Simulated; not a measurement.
Ideal-gas functions of CH3B2FO (`BB1OC1F`) at 800 K and 1 bar, from a frequency run at PBE0-D4/def2-TZVP.

Molar mass 71.66 g/mol, point group C1 (symmetry number 1), electronic degeneracy 1, moments of inertia 40.327, 144.235, 167.499 u Å². Harmonic wavenumbers (cm⁻¹, unscaled): 157, 220, 306, 434, 519, 647, 745, 882, 902, 992, 1106, 1169, 1200, 1344, 1527, 2598, 2674, 3168.

Use S(trans) = R[1.5 ln M + 2.5 ln T − 1.1517]; rotational temperatures θ = 24.2544 K / I; S(rot) = R[ln(√π/σ · √(T³/θAθBθC)) + 1.5]; for each mode x = 1.438777 ν̃/T, S = R[x/(eˣ − 1) − ln(1 − e⁻ˣ)] and H = RT x/(eˣ − 1); 1 cm⁻¹ = 0.0119627 kJ/mol; R = 8.31446 J/(mol·K).

Question: By hand: the entropy, in J/(mol·K).

Answer: Translation 182.6. Rotation: θ = 0.6014, 0.1682, 0.1448 K, giving 118.2. Vibration, mode by mode: 18.86, 16.08, 13.38, 10.58, 9.18, 7.51, 6.48, 5.30, 5.15, 4.52, 3.84, 3.52, 3.36, 2.74, 2.12, 0.44, 0.40, 0.19, in all 113.7. Electronic 0.0. Sum 414.5 J/(mol·K).

Question: By hand: H − E and G − E in kJ/mol, counted from the electronic energy.

Answer: Zero-point energy ½ × 20590 × 0.0119627 = 123.2; thermal vibration 48.5; translation, rotation and pV give 4 RT = 26.6. H − E = 198.3 kJ/mol, and G − E = 198.3 − 800 × 414.5/1000 = -133.3 kJ/mol.

Vibration gives 27 % of the entropy. The sum counts one conformer and one mirror image; others add a mixing term.

Wall times of runs on this molecule (8 atoms): PBE0-D4/def2-TZVP relaxation, 34 s; PBE0-D4/def2-TZVP vibrational analysis, 1.8 min. They ran on 2 threads of Arm Neoverse V1. The hosts were shared with other jobs. The program was a development build.
